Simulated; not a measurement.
Values are calculated unless marked as measured or tabulated.
Fr3+, configuration [Hg] 6p3.5 6d0.5 (fractional occupations, a model configuration). Code: a radial shooting solver on a logarithmic mesh with Libxc functionals. Model: scalar-relativistic Kohn-Sham, exchange-only PBE, spin-unpolarised, spherical densities, finite nucleus; Fermi nuclear charge, rms radius 5.6951 fm.

Local quantities along the radius. ELF = 1/(1 + alpha^2) is the electron localisation function; alpha = (tau - tau_W)/tau_unif compares the Pauli kinetic energy density with that of the uniform gas; s = |grad rho|/(2 (3 pi^2)^(1/3) rho^(4/3)) is the reduced gradient; r v_xc is r times the local exchange-correlation potential (hartree bohr). tau is taken from the large components.

r (bohr)     ELF    alpha       s    r v_xc
0.0009236  1.000  0.02121  0.9593   -0.1525
0.001084   1.000  0.02244  0.8868   -0.1631
0.001262   0.999  0.02389  0.8279   -0.1749
0.001481   0.999  0.02579  0.7754   -0.1895
0.001738   0.999  0.02820  0.7320   -0.2062
0.002023   0.999  0.03109  0.6984   -0.2243
0.002374   0.999  0.03502  0.6705   -0.2454
0.002786   0.998  0.04017  0.6499   -0.2688
0.003243   0.998  0.04667  0.6369   -0.2928
0.003806   0.997  0.05594  0.6297   -0.3197
0.004431   0.995  0.06812  0.6292   -0.3465
0.005199   0.993  0.08633  0.6352   -0.3754
0.006102   0.987   0.1132  0.6479   -0.4042
0.007103   0.978   0.1514  0.6658   -0.4306
0.008336   0.956   0.2134  0.6895   -0.4561
0.009782   0.911   0.3118  0.7151   -0.4785
0.01139    0.826   0.4582  0.7345   -0.4961
0.01336    0.678   0.6898  0.7369   -0.5109
0.01568    0.501   0.9981  0.7008   -0.5227
0.01826    0.377    1.285  0.6154   -0.5339
0.02142    0.334    1.411  0.4827   -0.5553
0.02514    0.385    1.264  0.3567   -0.6037
0.02927    0.504   0.9919  0.2901   -0.6745
0.03435    0.643   0.7446  0.2858   -0.7559
0.04031    0.729   0.6104  0.3288   -0.8265
0.04693    0.738   0.5959  0.3913   -0.8733
0.05507    0.661   0.7164  0.4547   -0.8958
0.06462    0.499    1.001  0.4735   -0.8956
0.07523    0.369    1.307  0.4037   -0.8949
0.08828    0.371    1.301  0.2703   -0.9439
0.1028     0.507   0.9867  0.2056    -1.053
0.1206     0.663   0.7135  0.2448    -1.167
0.1415     0.708   0.6429  0.3470    -1.222
0.1648     0.607   0.8052  0.4490    -1.203
0.1934     0.379    1.279  0.4571    -1.135
0.2269     0.301    1.524  0.2772    -1.122
0.2642     0.461    1.081  0.1539    -1.265
0.31       0.666   0.7087  0.2053    -1.419
0.3638     0.716   0.6292  0.3370    -1.465
0.4235     0.629   0.7678  0.4769    -1.399
0.497      0.423    1.169  0.5639    -1.262
0.5832     0.314    1.479  0.4713    -1.161
0.679      0.435    1.139  0.3454    -1.192
0.7968     0.628   0.7691  0.3711    -1.254
0.935      0.657   0.7230  0.4950    -1.230
1.089      0.551   0.9029  0.6237    -1.141
1.277      0.405    1.211  0.7019    -1.031
1.499      0.365    1.320  0.6972   -0.9531
1.745      0.448    1.109  0.7102   -0.9135
2.048      0.555   0.8963  0.8446   -0.8586
2.384      0.537   0.9279   1.108   -0.7622
2.798      0.356    1.345   1.546   -0.6415
3.283      0.135    2.531   2.199   -0.5530
3.822      0.036    5.183   3.118   -0.5012
4.485      0.008    11.12   4.649   -0.4401
5.263      0.002    23.57   7.470   -0.3525
6.128      0.000    51.88   13.03   -0.2521
7.191      0.000    145.5   26.62   -0.1522
8.438      0.000    547.6   62.99  -0.07810

On this mesh the ELF has minima near r = 0.021, 0.075, 0.23, 0.58, 1.5 bohr, which separate the shells, and maxima near 0.047 (0.74), 0.14 (0.71), 0.36 (0.72), 0.94 (0.66), 2.0 (0.55).

Cost: the run behind this needed 0.23 s of wall time on one thread of Arm Neoverse N1. The host was shared with other jobs.
